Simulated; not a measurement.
Input:
A basis named .json is the Basis Set Exchange file of that set.

Input:
```yaml
crystal:
  periodic: [false, false, false]
  atoms:
    - {symbol: B, position_ang: [-0.00000000, -0.00000000, -0.76882028]}
    - {symbol: N, position_ang: [0.00000000, 0.00000000, 0.54915734]}
basis:
  gaussian:
    orbitals: aug-cc-pVQZ
    fitting: {mean_field: def2-universal-jkfit, correlation: aug-cc-pVQZ-RIFIT.json}
magnetization: {spin_polarized: true, initial_magnetization: 2}
correlation: {method: mp2, electrons: outside_noble_gas}
```

Task: Which total energy does the run end on?

Result: -79.25846 Eh (RI-MP2/aug-cc-pVQZ). The basis has 160 functions.
